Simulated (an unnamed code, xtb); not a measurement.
## C2H2F2Ga+: which of two structures lies lower

We compare a, a singlet given by its coordinates, with b, a singlet given by its coordinates. Both are gas-phase species (loosely bound parts included), relaxed with PBE0-D3(BJ)/def2-SVP.

a (Å):

```xyz
7

C    -1.3585    2.4989   -2.0300
C    -2.0864    1.4784   -1.5553
F    -0.0643    2.5487   -1.8423
F    -0.3190   -1.0552    0.2215
Ga   -1.1484    0.1513   -0.6226
H    -1.7621    3.3489   -2.5948
H    -3.1684    1.4005   -1.6907
```

Close contacts (Å): C1–C2 1.34, C1–F3 1.31, C2–Ga5 1.87, F4–Ga5 1.69, C1–H6 1.10, C2–H7 1.09.

b (Å):

```xyz
7

C    -0.8501    0.5742   -1.9061
C    -1.7835    1.5031   -1.7406
F    -0.9630   -0.3210   -2.8510
F    -1.5951    2.4226   -0.7135
Ga   -1.9937    4.1887    0.6271
H     0.0479    0.4957   -1.2844
H    -2.7030    1.6612   -2.3018
```

Close contacts (Å): C1–C2 1.33, C1–F3 1.31, C2–F4 1.39, F4–Ga5 2.25, C1–H6 1.09, C2–H7 1.09.

Task: Estimate E(b) − E(a) at the level CCSD(T)/def2-SVP + ΔMP2/def2-TZVPP.

Result: Calculated at CCSD(T)/def2-SVP + ΔMP2/def2-TZVPP: E(b) − E(a) = +36.9 kJ/mol, so structure a lies lower.

Level by level:

```json
{"level": "PBE0-D3(BJ)/def2-SVP", "geometry": "PBE0-D3(BJ)/def2-SVP", "E(b) − E(a) (kJ/mol)": "+14.7", "departure from the last row (kJ/mol)": "−22.3", "job, with rough time for the two": "optimisation, 47 s"}
{"level": "HF/def2-SVP", "geometry": "PBE0-D3(BJ)/def2-SVP", "E(b) − E(a) (kJ/mol)": "−4.7", "departure from the last row (kJ/mol)": "−41.7", "job, with rough time for the two": "part of the CCSD(T) run"}
{"level": "MP2/def2-SVP", "geometry": "PBE0-D3(BJ)/def2-SVP", "E(b) − E(a) (kJ/mol)": "+55.4", "departure from the last row (kJ/mol)": "+18.4", "job, with rough time for the two": "part of the CCSD(T) run"}
{"level": "CCSD(T)/def2-SVP", "geometry": "PBE0-D3(BJ)/def2-SVP", "E(b) − E(a) (kJ/mol)": "+20.8", "departure from the last row (kJ/mol)": "−16.1", "job, with rough time for the two": "single point"}
{"level": "CCSD(T)/def2-SVP + ΔMP2/def2-TZVPP", "geometry": "PBE0-D3(BJ)/def2-SVP", "E(b) − E(a) (kJ/mol)": "+36.9", "departure from the last row (kJ/mol)": "", "job, with rough time for the two": "single point, 37 s"}
```

HF/def2-SVP puts the two in the other order. The largest departure from CCSD(T)/def2-SVP + ΔMP2/def2-TZVPP is that of HF/def2-SVP, 41.7 kJ/mol. A small imaginary or near-zero mode remains, so no thermal terms are given. Levels run at GFN2-xTB geometries aren't shown. The last row adds to CCSD(T) the change of the MP2 difference between the two basis sets, here +16.1 kJ/mol, a large step that makes the value less sure.

The correlated steps freeze 13 core orbitals; the filled d shell of Ga is correlated, in a basis made for valence electrons. Codes used: unnamed code; the last row on 1 thread of Intel(R) Xeon(R) Platinum 8488C (Sapphire Rapids) on a shared host.

Run times: on one thread of Intel Xeon Platinum 8488C (Sapphire Rapids). The machines were shared, and the unnamed code was a development build.
